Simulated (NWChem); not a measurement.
```csv
,SMILES,formula,geometry optimised at
A,FC1CCC1,C4H7F,PBE-D3(BJ)/def2-SVP
B,CC(C)O[Si](O)(O)O,C3H10O4Si,B3LYP/6-31G* (spherical d)
C,C[Si](C)(C)N[SiH2]Cl,C3H12ClNSi2,B3LYP/6-31G* (spherical d)
D,FB(F)NC,CH4BF2N,B3LYP/6-31G* (spherical d)
```

Problem. Rank by static isotropic polarisability, lowest first, as NWChem gives it at B3LYP/6-31+G*. Flexible species stand in one conformer each, which need not be the lowest.

Solution. D (33.1 bohr³), A (46.2 bohr³), B (71.8 bohr³), C (102.2 bohr³)
